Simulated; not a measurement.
Reaction (formal exchange of groups at the Si–O bond): `CB(O)[SiH2]O` + `[AlH3]` → `CB(O)[SiH2][AlH2]` + H₂O

Isolated molecules relaxed with PBE0-D4/def2-TZVP; ΔE leaves out vibrations. CBS: MP2 limit from def2 TZ/QZ plus the TZ coupled-cluster correction, frozen cores. This one scheme is used for every species. Each species was taken in one conformer, which may not be the lowest.

`CB(O)[SiH2]O`:

Z-matrix (Å, degrees):
```
C
B 1 1.562
H 1 1.096 2 110.6
H 1 1.096 2 110.4 3 116.4
H 1 1.092 2 112.8 3 -122.0
O 2 1.356 1 119.3 3 122.7
Si 2 2.035 1 126.9 3 -57.4
H 6 0.966 2 112.2 1 179.9
O 7 1.670 2 100.2 1 -179.9
H 7 1.495 2 115.0 1 61.8
H 7 1.495 2 115.0 1 -61.5
H 9 0.957 7 119.4 2 -180.0
```

`[AlH3]`:

Cartesian coordinates in Å:
```
Al 0.000 0.000 0.000
H -1.114 0.899 0.682
H -0.136 -1.580 0.016
H 1.251 0.681 -0.698
```

`CB(O)[SiH2][AlH2]`:

```xyz
13

C    -0.817   -0.166   -1.850
B    -1.029    0.138   -0.329
O    -2.234   -0.178    0.215
Si    0.454    0.936    0.825
Al    2.048   -0.828    1.410
H     0.129   -0.683   -2.039
H    -0.747    0.780   -2.400
H    -1.635   -0.749   -2.279
H    -2.323    0.064    1.140
H    -0.124    1.545    2.066
H     1.166    2.017    0.079
H     1.954   -1.599    2.798
H     3.160   -1.279    0.365
```

H₂O:

```xyz
3

O     0.276   -0.039   -0.272
H     0.096    0.732    0.271
H    -0.372   -0.693    0.001
```

```tsv
level	ΔE (kJ/mol)
CCSD(T)/def2-SVP	71.6
SCS-MP2/def2-TZVPP	86.1
```

(1) What does CCSD(T)/CBS give? (Best estimate.)

Largest T1 diagnostic among the species: 0.014.

Results:

(1) The calculation gave: +71.8 kJ/mol. The listed levels differ from it by -0.2, 14.3 kJ/mol.

Leaving LDA and LC-ωPBE aside and taking each functional with its dispersion term where it has one, the values, not all of them listed here, spread over 36.6 kJ/mol, from PBE-D4 to CAM-B3LYP-D4. LDA lies +6.3 kJ/mol from PBE without D4. In def2-TZVPP, CCSD(T) changes the Hartree–Fock value by −27.8 kJ/mol (the triples alone add −3.9 kJ/mol) and MP2 changes it by −20.3 kJ/mol.

CCSD(T)/CBS has its own doubt, a few kJ/mol and more with outer-core shells, so smaller differences from it don't rank the levels.

Wall times of runs on species here (3 to 13 atoms): PBE-D4/def2-TZVPP single point (4 runs), 0.25 to 3.1 s each; CAM-B3LYP-D4/def2-TZVPP single point (4 runs), 0.25 to 4.5 s each; B3LYP-D4/def2-TZVPP single point (4 runs), 0.25 to 6 s each; CCSD(T)/def2-SVP single point (4 runs), 0.15 to 6 s each; PBE0-D4/def2-TZVP relaxation (4 runs), 0.8 to 94 s each; CCSD(T)/def2-TZVPP single point (4 runs), 0.3 s to 3.4 min each. They ran on 2 to 4 threads of Arm Neoverse V1 (where recorded). Some hosts were shared, so the times are rough. The program was a development build.
